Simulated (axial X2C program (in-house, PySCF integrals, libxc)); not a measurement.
## AcBr: from the spin-free to the two-component result

All values were computed with an axial X2C code built on PySCF integrals. Spin-free means the one-electron spin-free X2C Hamiltonian; two-component (2c) means X2C with spin–orbit coupling and atomic mean-field two-electron Coulomb and Gaunt terms, so the difference of the two also holds small scalar two-electron terms. Basis: Ac dyall-cv3z [15s17p12d7f3g], Br dyall-cv3z [8s9p6d4f1g] (cores contracted in-house); Gaussian nuclei, density fitting, unrestricted open shells. Masses: Ac 227.028 u, Br 78.918 u.

Spin-free state: M_S = 0, Λ = 0 (closed shell); fragments Ac + Br.

```csv
level,Re (Å),ωe (cm⁻¹),De (eV),μ (D)
PBE0,2.774,206.9,4.849,-3.44
HF,2.866,191.6,3.992,-3.90
MP2,2.796,205.2,4.986,n/a
CCSD,2.818,200.9,4.735,n/a
CCSD(T),2.812,202.3,4.797,n/a
PBE,2.778,203.4,4.869,-3.27
r2SCAN,2.780,207.3,4.847,-3.43
PBE50,2.773,209.4,4.855,-3.54
```

Correlated methods: 18 electrons correlated (number of frozen shells: Ac 5 s, 4 p, 3 d, 1 f; Br 3 s, 2 p, 1 d), 350 virtual spin orbitals or spinors in MP2, 140 natural virtuals in coupled cluster.

Dipoles are positive if Br is the positive end.

Two-component determinant lowest at the distance of the search:

Ω = 0 (closed shell); fragments Ac + Br.

```
  level  Re (Å)  ωe (cm⁻¹)  De (eV)  μ (D)
   PBE0   2.772      207.5    4.663  -3.37
     HF   2.863      192.2    3.685  -3.81
    MP2   2.794      205.7    4.718    n/a
   CCSD   2.816      201.4    4.457    n/a
CCSD(T)   2.810      202.7    4.527    n/a
    PBE   2.775      204.0    4.695  -3.20
 r2SCAN   2.778      207.8      n/a  -3.36
  PBE50   2.771      210.1      n/a  -3.46
```

From the two tables, how do the constants change at the CCSD(T) level (2c against spin-free)?

At the CCSD(T) level Re falls by 0.002 Å and ωe rises by 0.4 cm⁻¹; De changes by -0.270 eV.

Occupations by symmetry block were frozen at the best pattern of an incomplete PBE0 search. Closed shells are restricted here (equal orbitals for both partners); the stretched side of such a curve lies too high. Dissociation energies refer to the lowest single-determinant-based atoms at the same level and basis. De is not given where an atomic determinant may have missed its ground term or J level, or where the truncated virtual space spoils (T). CCSD and (T) use frozen natural virtuals with an MP2 correction for the truncation; (T) itself is uncorrected, so its De runs slightly low. The functionals have no current-density term, which raises determinants with orbital currents, atoms included.

Time and hardware: 14 timed runs behind this (inputs of 2 atoms) took 4 s to 3.4 min of wall time each (median 10 s), on 2 threads of Arm Neoverse V2. The hosts were shared with other jobs, which can slow a run.
